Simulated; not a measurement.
Reactions of C$_{2}$H$_{6}$F$_{2}$OSi, SMILES `CC[Si](O)(F)F`.

Calculated with an electronic-structure code (gas phase, PBE0-D4/def2-TZVP geometries, no zero-point term in ΔE). CCSD(T)/CBS adds triple-zeta CCSD(T) − MP2 to the extrapolated MP2 energy (def2 sets, frozen cores). This one scheme is used for every species. DFT in def2-TZVPP. Open shells (•) are unrestricted, without spin–orbit coupling. Each species was taken in one conformer, which may not be the lowest.

```
                                                       reaction  r2SCAN-D4 (kJ/mol)  B2PLYP (kJ/mol)
                               `CC[Si](O)(F)F` → F₂ + `CC[Si]O`                1052             1046
`CC[Si](O)(F)F` + `O[SiH](O)O` → `O[SiH](O)O[Si](O)(F)F` + `CC`                -133             -134
                     `CC[Si](O)(F)F` + H₂ → `CC[SiH](O)F` + H–F                 156              149
                             `CC[Si](O)(F)F` → `F[Si]F` + `CCO`                 371              343
                             `CC[Si](O)(F)F` → `CC[Si]F` + `OF`                 905              893
                             `CC[Si](O)(F)F` → `CCF` + `O[Si]F`                 392              366
                 `CC[Si](O)(F)F` + HCl → `CC[Si](F)(F)Cl` + H₂O                  13               18
               `CC[Si](O)(F)F` → `[CH3]`• + `[CH2][Si](O)(F)F`•                 359              375
                     `CC[Si](O)(F)F` + H₂ → `O[SiH](F)F` + `CC`                 -11              -23
                            `CC[Si](O)(F)F` → `COC(F)(F)[SiH3]`                 627              637
```

**Question.** Give the CCSD(T)/CBS values in the same order. (An estimate is asked.)

**Answer.** The program gave: 1058, -133, 146, 357, 907, 384, 13, 392, -15, 651 kJ/mol.

Largest T1 diagnostic: 0.015, for `F[Si]F`.

Wall times of runs on species here (2 to 12 atoms): PBE0-D4/def2-TZVPP single point (22 runs), 0.05 to 4.3 s each on 2 to 4 threads, plus one NVIDIA H100 GPU for one of the runs; PBE0-D4/def2-TZVP vibrational analysis (21 runs), 0.15 s to 3.8 min each on 2 to 4 threads. They ran on various AMD EPYC, Arm Neoverse and Intel Xeon processors (where recorded). Some hosts and some GPUs were shared with other jobs. The program was a development build.
